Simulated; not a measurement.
The structure below was handed to an optimiser as a first guess. C2H6OSi2 (intended: SMILES C1=C[SiH2][SiH2]O1), all coordinates scaled by 1.40.

```xyz
11

C     -0.0325     2.1914    -0.4656
C     -1.5282     1.1013    -0.1840
Si    -1.0935    -1.3815     0.3304
Si     1.9278    -0.9477     0.1380
O      1.7680     1.4237    -0.3617
H     -0.2079     3.6640    -0.7733
H     -2.9347     1.6586    -0.2561
H     -1.6977    -1.8757     2.2348
H     -1.8102    -2.5999    -1.1658
H      2.8605    -1.2561     1.9468
H      2.7483    -1.9781    -1.4436
```
Charge 0, spin multiplicity 1.

Method: B3LYP (VWN5)/def2-TZVP, restricted as run.

After 13 energy evaluations the energy has fallen by 20.53 eV and the intended bonds are there. Against the start: Newly counted as bonds: C1–C2 (1.87 → 1.34 Å), C1–O5 (1.96 → 1.36 Å), C1–H6 (1.51 → 1.09 Å), C2–Si3 (2.57 → 1.86 Å), C2–H7 (1.51 → 1.08 Å), Si3–Si4 (3.06 → 2.35 Å), Si3–H8 (2.06 → 1.48 Å), Si3–H9 (2.06 → 1.48 Å), and likewise Si4–O5, Si4–H10 and Si4–H11. The end point (Cs): minimum.

Final geometry:
Bond lengths (Å): C1–C2 1.342, C1–O5 1.362, C1–H6 1.086, C2–Si3 1.864, C2–H7 1.083, Si3–Si4 2.348, Si3–H8 1.484, Si3–H9 1.484, Si4–O5 1.700, Si4–H10 1.481, Si4–H11 1.481; angles (°): C2–C1–O5 124.7, C2–C1–H6 123.8, O5–C1–H6 111.5, C1–C2–Si3 116.0, C1–C2–H7 117.7, Si3–C2–H7 126.3, C2–Si3–Si4 87.8, C2–Si3–H8 114.1, C2–Si3–H9 114.1, Si4–Si3–H8 116.0, Si4–Si3–H9 116.0, H8–Si3–H9 107.9, Si3–Si4–O5 93.8, Si3–Si4–H10 118.3, Si3–Si4–H11 118.3, O5–Si4–H10 107.9, O5–Si4–H11 107.9, H10–Si4–H11 108.7, C1–O5–Si4 117.6.

Bonds are judged by distance (1.2 times the sum of covalent radii, 1.32 for bridging hydrogen, 1.5 where pieces are held stiffly; atoms across a flat four-ring of two O, N, S or halogen bridges, and doubly bridged s-block atoms, are not joined).
